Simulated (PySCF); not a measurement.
Dipole response of At (astatine, neutral)

[Xe] 4f14 5d10 6s2 6p5, 2P determinant. All numbers are calculated (PySCF 2.14, the spin-free X2C one-electron Hamiltonian (Gaussian nucleus), in aug-cc-pwCVTZ-DK3 (11s10p8d5f1g, 125 functions)). Coupled (time-dependent) response in atomic units; α is the mean over directions.

```csv
method,mean α (bohr³),"α xx, yy, zz",C₆ (like pair),S(−4)
PBE0,39.68,"35.62, 41.72, 41.72",492.1,311.1
```

S(−4) is the Cauchy moment in α(ω) = α(0) + S(−4) ω² + …

Reference α: 42 ± 4 bohr³ (recommended; Schwerdtfeger and Nagle, table of static dipole polarizabilities (2023 update)). Published C₆: 351.0 (Gould and Bucko (2016)).

Spin-orbit coupling is absent.

α(iu) at PBE0:

| u (hartree) | α(iu) (bohr³) |
| --- | --- |
| 0 | 39.68 |
| 0.0500 | 38.93 |
| 0.100 | 36.87 |
| 0.200 | 30.85 |
| 0.300 | 24.79 |
| 0.500 | 16.09 |
| 0.750 | 10.25 |
| 1.00 | 7.172 |
| 1.50 | 4.238 |
| 2.00 | 2.893 |
| 3.00 | 1.652 |
| 5.00 | 0.7627 |

The components differ because the open shell of this determinant is not spherical; for a pure term their mean is the scalar polarisability.

Spin-orbit coupling, absent here, splits the open shell strongly.
